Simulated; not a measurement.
Sm3+, configuration [Xe] 4f4.75 6s0.25 (fractional occupations, a model configuration).

Calculated with a radial shooting solver on a logarithmic mesh with Libxc functionals: Dirac Kohn-Sham, SOGGA, spin-unpolarised, spherical densities, finite nucleus; open shells are shared between the two j in proportion to 2j + 1; Fermi nuclear charge, rms radius 5.0819 fm.

Energy parts (eV):
total: -283762.35
kinetic: 307638.14
electron-nucleus: -693434.82
Hartree: 108321.79
exchange-correlation: -6287.46

Orbitals (lengths in bohr, moments of r in powers of bohr):
orbital,occ.,eigenvalue (eV),<r>,<r^4>,<r^2>
1s1/2,2,-46639.28,0.02275,1.319e-06,0.0007053
2s1/2,2,-7646.734,0.09653,0.0002116,0.01106
2p1/2,2,-7251.007,0.08075,0.0001316,0.008052
2p3/2,4,-6648.623,0.08737,0.0001697,0.009295
3s1/2,2,-1702.669,0.2547,0.008345,0.07425
3p1/2,2,-1532.180,0.2443,0.007640,0.06940
3p3/2,4,-1410.244,0.2570,0.009246,0.07661
3d3/2,4,-1114.060,0.2287,0.006806,0.06162
3d5/2,6,-1087.577,0.2327,0.007221,0.06364
4s1/2,2,-365.5356,0.5782,0.2073,0.3775
4p1/2,2,-300.0825,0.5919,0.2377,0.3988
4p3/2,4,-273.1027,0.6206,0.2869,0.4381
4d3/2,4,-165.1999,0.6610,0.4172,0.5068
4d5/2,6,-160.3505,0.6711,0.4432,0.5223
5s1/2,2,-72.6068,1.370,6.446,2.104
5p1/2,2,-54.1809,1.516,10.06,2.591
5p3/2,4,-50.1506,1.594,12.29,2.865
4f5/2,2.03571,-35.0805,0.8855,2.475,1.002
4f7/2,2.71429,-34.4648,0.8950,2.596,1.025
6s1/2,0.25,-22.3934,3.187,179.5,11.30

The highest occupied level is 6s1/2 at -22.393 eV. Summed over all electrons, <r^2> = 38.26 bohr^2, which gives a Langevin (diamagnetic) susceptibility term of -30.3 x 10^-6 cm^3/mol.

Time and hardware: the run behind this took 0.16 s of wall time on one thread (processor not recorded).
